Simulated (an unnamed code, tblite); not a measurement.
Series AlEt2X: gap (eV) at several levels, gas phase, relaxed structures; the unnamed code, xTB through tblite. The structures are stationary points that may keep the symmetry of their start.

```tsv
species	state	geometry	GFN1-xTB	GFN2-xTB	PBE-D4/def2-SVP	PBE-D4/def2-TZVP	r2SCAN-D4/def2-TZVP	PBE0-D4/def2-TZVP
AlEt2(SiH3) (C4H13AlSi)	singlet	PBE-D4/def2-SVP	3.77	3.48	3.75	3.71	4.16	5.55
AlEt2Me (C5H13Al)	singlet	PBE0-D4/def2-SVP	4.95	4.27	4.32	4.31	4.86	6.32
AlEt2(OiPr) (C7H17AlO)	singlet	PBE-D4/def2-SVP	4.58	3.89	4.85	4.81	5.39	6.85
AlEt2(iBu) (C8H19Al)	singlet	PBE-D4/def2-SVP	4.78	4.23	4.24	4.22	4.75	6.24
```

Over the 4 species that have every level, the mean is 4.52 at GFN1-xTB, 3.97 at GFN2-xTB, 4.29 at PBE-D4/def2-SVP, 4.26 at PBE-D4/def2-TZVP, 4.79 at r2SCAN-D4/def2-TZVP, 6.24 at PBE0-D4/def2-TZVP. Orbital gaps grow with the share of exact exchange and aren't one observable across functionals.
